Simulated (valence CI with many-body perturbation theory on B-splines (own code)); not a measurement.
## Lr⁸⁰⁺: calculated level list

Calculated by valence CI with perturbative core correlation (CI+MBPT): five valence electrons over a frozen Dirac-Fock core [Ar], radial functions for each j: 7 s, 7 p, 8 d, 6 f, 4 g, 1 h, with the one-electron correlation potential Σ1 (screened to all orders), the two-electron term Σ2, the three-electron term Σ3, Breit, model QED; selected single and double excitations, second order for the rest (own B-spline code, finite nucleus).

The last digits are not significant, and no measured levels were compared; by estimate large intervals hold to a few tenths of a per cent, small ones and those within an open d or f shell to about a per cent. The list stops below the first excitations out of the core. Only levels of the ground parity were solved; by the run's estimate the other parity begins above the list, which can be wrong where configurations are misplaced.

Levels 1 to 10 of 10, with energies above the lowest level, (3d3/2^4 3d5/2) J=5/2. "Leading %" is the weight of the configuration and term that name the level; weights of strongly mixed levels are sums over their largest components and can fall short. In the jj column 3d3/2^4 stands for four electrons in 3d with j = 3/2.

```json
{"No.": "1", "Configuration": "3d⁵", "Term": "²D", "J": "5/2", "E (Ry)": "0.000", "Leading %": "29", "g": "1.198", "Leading jj": "3d3/2^4 3d5/2 (100 %)"}
{"No.": "2", "Configuration": "3d⁵", "Term": "⁶S", "J": "5/2", "E (Ry)": "23.414", "Leading %": "27", "g": "1.291", "Leading jj": "3d3/2^3 3d5/2^2 (100 %)"}
{"No.": "3", "Configuration": "3d⁵", "Term": "²H", "J": "11/2", "E (Ry)": "24.457", "Leading %": "48", "g": "1.071", "Leading jj": "3d3/2^3 3d5/2^2 (100 %)"}
{"No.": "4", "Configuration": "3d⁵", "Term": "⁴G", "J": "7/2", "E (Ry)": "24.519", "Leading %": "29", "g": "1.149", "Leading jj": "3d3/2^3 3d5/2^2 (100 %)"}
{"No.": "5", "Configuration": "3d⁵", "Term": "⁴D", "J": "3/2", "E (Ry)": "24.889", "Leading %": "36", "g": "1.081", "Leading jj": "3d3/2^3 3d5/2^2 (100 %)"}
{"No.": "6", "Configuration": "3d⁵", "Term": "²G", "J": "9/2", "E (Ry)": "25.278", "Leading %": "39", "g": "1.110", "Leading jj": "3d3/2^3 3d5/2^2 (100 %)"}
{"No.": "7", "Configuration": "3d⁵", "Term": "²D", "J": "5/2", "E (Ry)": "25.847", "Leading %": "44", "g": "1.105", "Leading jj": "3d3/2^3 3d5/2^2 (100 %)"}
{"No.": "8", "Configuration": "3d⁵", "Term": "²F", "J": "7/2", "E (Ry)": "26.274", "Leading %": "38", "g": "1.042", "Leading jj": "3d3/2^3 3d5/2^2 (100 %)"}
{"No.": "9", "Configuration": "3d⁵", "Term": "²S", "J": "1/2", "E (Ry)": "26.606", "Leading %": "38", "g": "1.658", "Leading jj": "3d3/2^3 3d5/2^2 (99 %)"}
{"No.": "10", "Configuration": "3d⁵", "Term": "²D", "J": "3/2", "E (Ry)": "28.670", "Leading %": "69", "g": "0.803", "Leading jj": "3d3/2^3 3d5/2^2 (99 %)"}
```

The ionisation energy to 3d⁴ ³P0 of the next ion comes out as 10919 eV (NIST: 10920 ± 150 eV (theoretical)). All 10 levels together are meant to be complete up to 28.941 Ry.

Cost: the run behind this took 2.8 min on one thread of Intel Xeon Platinum 8175M (Skylake/Cascade Lake). The host was shared with other jobs, which can slow a run.
